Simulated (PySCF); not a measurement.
## At⁺ (astatine, charge +1) across methods

[Xe] 4f14 5d10 6s2 6p4, high-spin 3P determinant. All numbers are calculated (PySCF 2.14, a scalar-relativistic core potential, in aug-cc-pVQZ-PP with ECP60MDF).

| method | E (hartree) | mean ε 6s β (eV) | mean ε 6p α (eV) | mean ε 6p β (eV) | Σ⟨r²⟩ (bohr²) | ⟨S²⟩ |
| --- | --- | --- | --- | --- | --- | --- |
| UHF | -261.03155 | -31.271 | -19.339 | -17.297 | 57.74 | 2.010 |
| LDA | -261.7782 | -27.448 | -15.223 | -13.953 | 57.37 | 2.001 |
| B3LYP | -262.1911 | -28.228 | -16.020 | -14.716 | 57.45 | 2.002 |
| BP86 | -262.2637 | -27.167 | -15.203 | -13.915 | 57.28 | 2.002 |
| PBE | -262.1248 | -26.983 | -15.106 | -13.750 | 57.37 | 2.003 |
| r2SCANh | -262.2031 | -27.703 | -16.013 | -14.428 | 57.17 | 2.006 |
| TPSS | -262.0236 | -26.961 | -15.194 | -13.823 | 57.33 | 2.003 |
| PBE0 | -262.1138 | -28.381 | -16.375 | -14.881 | 57.24 | 2.004 |

**Question.** Estimate the same row for r2SCAN.

**Answer.** E (hartree) = -262.2234; mean ε 6s β (eV) = -27.154; mean ε 6p α (eV) = -15.560; mean ε 6p β (eV) = -14.007; Σ⟨r²⟩ (bohr²) = 57.18; ⟨S²⟩ = 2.005.

Energies and moments cover only the electrons outside the core potential. Spin-orbit coupling is strong in this species (close to jj coupling), so the high-spin LS determinant is a model state, not a physical level.
